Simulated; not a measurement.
All-electron atom: Ac L in [Kr] 4d4.

Calculated with a radial shooting solver on a logarithmic mesh with Libxc functionals: Dirac Kohn-Sham, BLYP, spin-unpolarised, spherical densities, finite nucleus; open shells fill j = l - 1/2 first; Fermi nuclear charge, rms radius 5.6697 fm.

Energy parts (eV):
total: -655208.92
kinetic: 797484.50
electron-nucleus: -1577359.60
Hartree: 134228.96
exchange-correlation: -9562.77

Orbitals (lengths in bohr, moments of r in powers of bohr; <r^-3> diverges for s and p1/2):
orbital  occ.  eigenvalue (eV)  <r^-3>  <1/r>      <r^2>
1s1/2       2        -109228.7       -  115.6  0.0002874
2s1/2       2        -22152.29       -  29.04   0.004252
2p1/2       2        -21446.54       -  29.01   0.002947
2p3/2       4        -18194.21   31370  21.94   0.004113
3s1/2       2        -7298.046       -  10.73    0.02694
3p1/2       2        -6981.708       -  10.64    0.02422
3p3/2       4        -6219.928    7903  8.782    0.03000
3d3/2       4        -5718.137    1399  8.662    0.02250
3d5/2       6        -5559.818    1099  8.277    0.02402
4s1/2       2        -3334.728       -  5.047     0.1088
4p1/2       2        -3193.998       -  4.969     0.1064
4p3/2       4        -2948.465    2634  4.333     0.1245
4d3/2       4        -2729.348   461.9  4.211     0.1164
4d5/2       0        -2678.584   358.0  4.078     0.1213

The highest occupied level is 4d3/2 at -2729.3 eV. For comparison, the ionisation energy in NIST's Atomic Spectra Database is 2762 eV (theoretical). In exact Kohn-Sham theory the highest level is minus the ionisation energy, but local and semilocal functionals leave it too shallow, through self-interaction and a potential that decays too fast; potentials with the right tail come closer. Summed over all electrons, <r^2> = 1.882 bohr^2, which gives a Langevin (diamagnetic) susceptibility term of -1.49 x 10^-6 cm^3/mol. The density falls to 0.001 e/bohr^3 at r = 0.88 bohr. The electron density at the nucleus is 4.849e+06 e/bohr^3.

Beside tabulated values, note that spin-unpolarised runs miss the spin-polarisation part of the exchange energy of open shells.

The calculation behind this took 0.11 s (wall time) on one thread (processor not recorded).
